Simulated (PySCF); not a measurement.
C₃H₈MgO, SMILES C[CH](C)[Mg][OH]. Atoms are numbered in the order given.

```xyz
13

Mg     1.0715    -0.1056     0.0000
C     -1.0299    -0.3894     0.0000
C     -1.7080     0.1644     1.2604
C     -1.7080     0.1644    -1.2604
H     -1.1823    -1.4888     0.0000
H     -2.8005    -0.0305     1.2558
H     -1.5927     1.2602     1.3477
H     -1.3104    -0.2764     2.1909
H     -1.3104    -0.2764    -2.1909
H     -2.8005    -0.0305    -1.2558
H     -1.5927     1.2602    -1.3477
O      2.8293     0.1191     0.0000
H      3.7719     0.2609     0.0000
```

Geometry: r2SCAN-D4/def2-SVP. One conformer was computed; it need not be the lowest.

Level of theory: PBE/def2-TZVP (PySCF).

ESP charges are fitted to the potential on shells at 1.4 to 2.0 van der Waals radii. Atomic charges (e):

```csv
atom,Mulliken,ESP fit,meta-Löwdin,IAO,Löwdin
Mg1,0.67,0.85,1.32,1.47,0.51
C2,-0.31,0.04,-0.53,-0.61,-0.47
C3,-0.36,-0.31,-0.34,-0.42,-0.34
C4,-0.36,-0.31,-0.34,-0.42,-0.34
H5,0.12,-0.05,0.09,0.12,0.15
H6,0.10,0.08,0.10,0.12,0.11
H7,0.11,0.06,0.10,0.13,0.12
H8,0.12,0.05,0.10,0.13,0.12
H9,0.12,0.05,0.10,0.13,0.12
H10,0.10,0.08,0.10,0.12,0.11
H11,0.11,0.06,0.10,0.13,0.12
O12,-0.71,-1.06,-1.15,-1.25,-0.39
H13,0.28,0.47,0.34,0.36,0.15
```
